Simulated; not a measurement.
Reactions of C2H6SSi2 (`[SiH3][SiH]1C=CS1`).

Gas-phase electronic energies from the program, PBE0-D4/def2-TZVP geometries. CCSD(T)/CBS is the MP2 limit (def2-TZVPP, def2-QZVPP) plus CCSD(T) − MP2 in def2-TZVPP, frozen cores. This one scheme is used for every species. DFT in def2-TZVPP. For Br, Ga, Ge outer-core shells are correlated without core-valence functions, which leaves a few kJ/mol of doubt a bond. Scalar relativity is left out up to krypton. One conformer a species, not always the lowest.

```csv
reaction,MP2/CBS(def2) (kJ/mol),ωB97X-V (kJ/mol),CCSD(T)/CBS(def2) (kJ/mol)
`[SiH3][SiH]1C=CS1` + `[CH2]1[CH2][GaH]1` → `[SiH3][Ga]1[CH2][CH2]1` + `C1=CS[SiH2]1`,-60,-45,-69
`[SiH3][SiH]1C=CS1` + acetonitrile → `N#C[SiH3]` + `C[SiH]1C=CS1`,-54,-42,-48
`[SiH3][SiH]1C=CS1` + `O[Si](Cl)(Cl)Cl` → `[SiH3]O[Si](Cl)(Cl)Cl` + `C1=CS[SiH2]1`,-104,-98,-99
`[SiH3][SiH]1C=CS1` + `[CH3][Ge][OH]` → `[CH3][Ge][O][SiH3]` + `C1=CS[SiH2]1`,-98,-90,-92
`[SiH3][SiH]1C=CS1` + `CN[SiH](C)F` → `C[SiH](F)N[SiH3]` + `C[SiH]1C=CS1`,-148,-132,-138
`[SiH3][SiH]1C=CS1` + `CBN[SiH3]` → `CBN([SiH3])[SiH3]` + `C1=CS[SiH2]1`,-38,-29,-32
`[SiH3][SiH]1C=CS1` + `CO[SiH2]S` → `C[SiH]1C=CS1` + `[SiH3]O[SiH2]S`,-223,-202,-210
`[SiH3][SiH]1C=CS1` + `CC1C=N1` → `[SiH3]C1C=N1` + `C[SiH]1C=CS1`,-28,-19,-22
`[SiH3][SiH]1C=CS1` + CH₃SH → `CS[SiH3]` + `C1=CS[SiH2]1`,-56,-48,-49
`[SiH3][SiH]1C=CS1` + `CO[SiH](O)Br` → `CO[SiH](Br)O[SiH3]` + `C1=CS[SiH2]1`,-102,-96,-98
```

Largest T1 diagnostic: 0.016, for `[SiH3][Ga]1[CH2][CH2]1`.

Wall times of runs on species here (6 to 15 atoms): PBE0-D4/def2-TZVPP single point (23 runs), 0.35 to 9.5 s each on 2 to 4 threads, plus one NVIDIA H100 GPU for 3 of the runs; PBE0-D4/def2-TZVP vibrational analysis (17 runs), 7.5 s to 7.9 min each on 2 to 4 threads, plus one NVIDIA H100 GPU for 2 of the runs. They ran on various AMD EPYC, Arm Neoverse and Intel Xeon processors (where recorded). Some hosts and some GPUs were shared, and the program was a development build.
